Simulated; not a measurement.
All-electron atom: Cf30+ in [Xe] 4f14.

All-electron calculation, scalar-relativistic Kohn-Sham, r2SCAN, spin-polarised, spherical densities, finite nucleus; meta-GGA in the generalised Kohn-Sham scheme; Fermi nuclear charge, rms radius 5.84 fm (estimated from 0.836 A^(1/3) + 0.57 fm). Program: a radial shooting solver on a logarithmic mesh with Libxc functionals.

Energy parts (eV):
| part | energy |
|---|---|
| total | -885416.80 |
| kinetic | 1072523.28 |
| electron-nucleus | -2209330.36 |
| Hartree | 264866.50 |
| exchange-correlation | -13476.21 |

Orbitals (lengths in bohr, moments of r in powers of bohr; r(max) is where P^2 peaks; r(90%) holds 90 % of the orbital's charge):
orbital  occ.  eigenvalue (eV)  r(90%)    r(max)      <r>
1s          2        -136503.5  0.0231  0.007210  0.01240
2s          2        -26903.11  0.0815   0.04368  0.05197
2p          6        -21986.21  0.0809   0.03805  0.04934
3s          2        -7575.520   0.197    0.1241   0.1341
3p          6        -6225.268   0.209    0.1284   0.1398
3d         10        -5164.990   0.197    0.1054   0.1276
4s          2        -2611.687   0.410    0.2748   0.2872
4p          6        -2166.981   0.448    0.2961   0.3110
4d         10        -1758.386   0.471    0.2980   0.3201
4f         14        -1343.596   0.470    0.2548   0.3079
5s          2        -1175.452   0.778    0.5477   0.5578
5p          6        -1016.544   0.852    0.6002   0.6093

The highest occupied level is 5p at -1016.5 eV. Summed over all electrons, <r^2> = 7.124 bohr^2, which gives a Langevin (diamagnetic) susceptibility term of -5.64 x 10^-6 cm^3/mol. The density falls to 0.001 e/bohr^3 at r = 1.39 bohr. For comparison, the ionisation energy in NIST's Atomic Spectra Database is 1010 eV (theoretical). In exact Kohn-Sham theory the highest level is minus the ionisation energy, but local and semilocal functionals leave it too shallow, through self-interaction and a potential that decays too fast; potentials with the right tail come closer. The electron density at the nucleus is 1.149e+07 e/bohr^3 (large components only).

Beside tabulated values, note that scalar-relativistic runs lack spin-orbit coupling.

Timing: the calculation behind this took 0.24 s of wall time on one thread (processor not recorded).
